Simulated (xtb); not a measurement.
BI₃, charge +1, doublet, at a GFN2-xTB geometry (a state made from the parent by changing its charge; the spin is typed, not shown lowest).

Here is a job for xtb.
```
$ xtb mol.xyz --gfn 2 --chrg 1 --uhf 1 --json

# file mol.xyz
4

B     -0.00000000    -0.00000000     0.00000000
I      1.99488066    -0.34903250    -0.59774679
I     -0.74075778    -0.87953152     1.77098164
I     -1.25412288     1.22856402    -1.17323485
```

Q: Predict the partial charges in atom order from GFN2-xTB in xtb.

A: B1 0.34, I2 0.22, I3 0.22, I4 0.22

Q: What is the computed total energy (GFN2-xTB)?

A: -12.205779 Ha
